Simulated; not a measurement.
Program: an electronic-structure code.

input.yaml

```yaml
crystal:
  periodic: [false, false, false]
  atoms:
    - { symbol: C, position_ang: [-2.106295, 0.007006, 0.227552] }
    - { symbol: Te, position_ang: [-1.119274, -1.258759, -1.203422] }
    - { symbol: C, position_ang: [0.833954, -1.123722, -0.26154] }
    - { symbol: C, position_ang: [1.212937, 0.255809, 0.232244] }
    - { symbol: S, position_ang: [1.075362, 1.501445, -1.097122] }
    - { symbol: H, position_ang: [-3.167142, 0.03865, -0.055422] }
    - { symbol: H, position_ang: [-1.67946, 1.016711, 0.163269] }
    - { symbol: H, position_ang: [-2.013892, -0.405125, 1.240564] }
    - { symbol: H, position_ang: [1.533395, -1.471144, -1.036954] }
    - { symbol: H, position_ang: [0.858369, -1.840301, 0.571951] }
    - { symbol: H, position_ang: [0.574071, 0.550631, 1.079286] }
    - { symbol: H, position_ang: [2.253735, 0.233319, 0.593753] }
    - { symbol: H, position_ang: [1.764939, 2.460779, -0.43946] }
basis:
  gaussian: { orbitals: def2-SVP }
hamiltonian:
  xc: pbe0
  dispersion: d4
neb:
  order_check: false
  images: 5
  f_tol: 0.05
  max_iterations: 8
  final_atoms:
    - { symbol: C, position_ang: [-2.31716356, -0.04318053, 0.02417687] }
    - { symbol: Te, position_ang: [-0.99360623, -1.20313686, -1.21461595] }
    - { symbol: C, position_ang: [0.76120212, -1.03336811, 0.04708249] }
    - { symbol: C, position_ang: [1.61272284, 0.20481672, -0.14770946] }
    - { symbol: S, position_ang: [0.74106516, 1.68612095, 0.46273379] }
    - { symbol: H, position_ang: [-3.33185949, -0.18950234, -0.37055349] }
    - { symbol: H, position_ang: [-2.03824615, 1.0159979, -0.01896904] }
    - { symbol: H, position_ang: [-2.27246651, -0.41688022, 1.05537111] }
    - { symbol: H, position_ang: [1.35259022, -1.93067169, -0.19092786] }
    - { symbol: H, position_ang: [0.42265136, -1.13619831, 1.08995556] }
    - { symbol: H, position_ang: [2.55473971, 0.08943093, 0.41455992] }
    - { symbol: H, position_ang: [1.85808841, 0.33762013, -1.21207608] }
  initial_path: idpp
```

Run as:

```bash
$ dft run input.yaml --threads 2 --pin off --max-ram 3072MiB --backend cpu --events-out ev --progress --plain --runs-dir out
```

Task: Does this input run?

Result: The program refused the input.

```
Error: invalid value for `neb.final_atoms`: lists 12 atoms but crystal.atoms has 13 — the final endpoint must contain the same atoms in the same order
```

Cost: the PBE0-D4/def2-SVP path search behind this (13 atoms in its input) lasted 0.03 s of wall time on 2 threads of Intel Xeon Platinum 8488C (Sapphire Rapids). The host was shared, so the time is rough. The program was a development build.
